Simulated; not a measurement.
Question: The mean radii <r> (bohr) of the occupied orbitals of an atom or ion are listed with their occupations. Method: scalar-relativistic Kohn-Sham, LDA (Slater exchange, Perdew-Wang correlation), spin-unpolarised, spherical densities, finite nucleus; Fermi nuclear charge, rms radius of each element as measured or else 0.836 A^(1/3) + 0.57 fm; computed with a radial shooting solver on a logarithmic mesh with Libxc functionals.

orbital  occ.      <r>
1s          2  0.01034
2s          2  0.04338
2p          6  0.04307
3s          2   0.1129
3p          6   0.1217
3d         10   0.1120
4s          2   0.2411
4p          6   0.2685
4d         10   0.2772
4f         14   0.2640
5s          2   0.4783
5p          6   0.5507
5d         10   0.6251
6s          2   0.9986
6p          6    1.258
5f         14   0.7756
7s          2    2.687
6d          7    1.985

Name the element and its charge.

Answer: Z = 109, meitnerium, charge 0: Mt in [Rn] 5f14 6d7 7s2. The 1s radius gives Z: for a bare nucleus <r> = (2 gamma + 1)/(2Z) with gamma = sqrt(1 - (Z/c)^2), 0.01015 bohr for Z = 109, and screening makes it slightly larger (0.01034 here). The occupations add up to 109, and the charge is Z minus that.

Time and hardware: the calculation behind this took 0.16 s of wall time on one thread (processor not recorded).
